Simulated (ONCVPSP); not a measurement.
# Building the ONCV potential for Ra (Z = 88) (PBE, scalar-relativistic).

radium (Ra), optimised norm-conserving Vanderbilt (ONCV), made with ONCVPSP 4.0.1 (PBE, scalar-relativistic). Core [Xe] 4f14 5d10, reference 6s2 6p6 7s2. Waves: 6s+7s: rc 2.85 bohr, ncon 5, nbas 8, qcut 3.9 1/bohr, 3 projectors, debl 1.5 Ha; 6p: rc 3.50 bohr, ncon 5, nbas 8, qcut 3.7 1/bohr, 1 projector; d scattering state at 0.34 Ha: rc 2.85 bohr, ncon 4, nbas 7, qcut 3.9 1/bohr, local. Local part: the d channel. Core correction: polynomial model core, fcfact 0.65.

In the d channel the program set the typed energies aside and used 0.050 Ha.

Question: Estimate the cutoffs (Ha) at which the residual kinetic energy of the hardest occupied pseudo-wave falls to 1 and 0.1 mHa per electron.

Answer: 6.6 Ha and 12 Ha.

Question: What does a ghost test show?

Answer: No bound ghost flagged; no localised positive-energy state flagged.

Question: Tests: 6s2 6p6 7s1; 6s2 6p6 7s0; 6s2 6p6 7s1.5; 6s2 6p6 7s0 7p1. Which has the largest error in its energy relative to the reference configuration, and how large is it?

Answer: 6s2 6p6 7s0 7p1, with +68 meV (all-electron minus pseudo) on +8.50 eV.

The ONCVPSP run behind this took 6.2 s of wall time on one thread (processor not recorded).
